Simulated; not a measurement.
The numbers below are computed, except where a source is named.
Isoelectronic series with 18 electrons, each ion in its NIST ground configuration. Level of theory: scalar-relativistic Kohn-Sham, PBE, spin-polarised, spherical densities, finite nucleus; Fermi nuclear charge, rms radius of each element as measured or else 0.836 A^(1/3) + 0.57 fm (a radial shooting solver on a logarithmic mesh with Libxc functionals). Total energies (hartree) and mean radii <r> (bohr):

\begin{tabular}{lrrrrr}
ion & configuration & E (hartree) & 3p & 3s & 2p \\ \hline
Ar & [Ar] & -529.22919 & 1.664 & 1.406 & 0.3767 \\
Fe8+ & [Ar] & -1251.91032 & 0.7594 & 0.7473 & 0.2351 \\
Se16+ & [Ar] & -2300.79291 & 0.5039 & 0.5102 & 0.1701 \\
Mo24+ & [Ar] & -3685.53052 & 0.3774 & 0.3861 & 0.1327 \\
Sn32+ & [Ar] & -5419.92805 & 0.3011 & 0.3092 & 0.1084 \\
Ce40+ & [Ar] & -7522.3341 & 0.2499 & 0.2564 & 0.09133 \\
Dy48+ & [Ar] & -10016.6344 & 0.2130 & 0.2177 & 0.07860 \\
W56+ & [Ar] & -12934.0515 & 0.1850 & 0.1879 & 0.06872 \\
Pb64+ & [Ar] & -16315.4139 & 0.1630 & 0.1640 & 0.06081 \\
Th72+ & [Ar] & -20214.6271 & 0.1453 & 0.1442 & 0.05432 \\
Cf80+ & [Ar] & -24706.9825 & 0.1305 & 0.1275 & 0.04887 \\
Sg88+ & [Ar] & -29895.7343 & 0.1181 & 0.1128 & 0.04423 \\
\end{tabular}

Time and hardware: 12 timed runs behind this took 0.14 to 0.18 s of wall time each (median 0.17 s), on one thread (processor not recorded).
